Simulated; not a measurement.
Coupled-cluster diagnostics for VO3 (the lowest doublet isomer of a short search).

Geometry of the doublet (PBE0-D4/def2-TZVP):

Cartesian coordinates in Å:
```
V -0.1947 0.5597 -0.2303
O -0.7399 -1.0561 0.3098
O 0.8683 0.8770 -1.3485
O 0.0663 -0.3806 1.2689
```

Correlated methods freeze 8 core orbitals; core or outer-core shells of V are correlated, in sets that lack core-valence functions. In CCSD on the charge 0 doublet the largest single amplitude is 0.25, so its Hartree–Fock determinant may place the open shell otherwise than the density functionals do. The structure holds one bond between oxygen atoms, so isomers without such links may lie far lower. At PBE0-D4/def2-TZVP a triplet of charge 1 lies 0.09 eV below the restricted singlet at the same geometry. The structure comes from a short search, and lower isomers may exist.

Geometry of the charge 0 quartet (PBE0-D4/def2-TZVP):

```xyz
4

V    -0.097   -0.431   -0.375
O     0.676    1.278    0.417
O    -0.810   -1.368   -1.436
O     0.231    0.522    1.394
```

Task: Estimate the CCSD(T) correlation energy, the shares of MP2 and (T), T1 and the reference's ⟨S²⟩ for: charge 0, doublet, own geometry in def2-TZVPP; charge 0, quartet, own geometry in def2-TZVPP; charge 1, singlet, vertical in def2-TZVPP; and the rough time on 4 threads of Arm Neoverse V2 on a shared host.

Result: 
```csv
state,basis,correlation (eV),MP2 share (%),(T) share (%),T1,⟨S²⟩ (pure),wall time,remarks
"charge 0, doublet, own geometry",def2-TZVPP,-34.692,92.7,6.1,0.071,1.21 (0.75),2.4 min,"large T1 (0.071), spin-contaminated (⟨S²⟩ 1.21)"
"charge 0, quartet, own geometry",def2-TZVPP,-32.294,91.7,4.8,0.065,4.32 (3.75),2.4 min,"flagged by the program, large T1 (0.065), spin-contaminated (⟨S²⟩ 4.32)"
"charge 1, singlet, vertical",def2-TZVPP,-37.220,101.8,7.7,0.062,0.00 (0.00),58 s,"flagged by the program, large T1 (0.062), restricted SCF unstable"
```
Customary marks for T1 are 0.02 (closed shells), 0.045 (open shells) and about 0.05 (3d metals). T1 exceeds 0.02 in 3 of 3 rows and 0.045 in 3; the higher it lies, the less the single-reference result can be trusted.
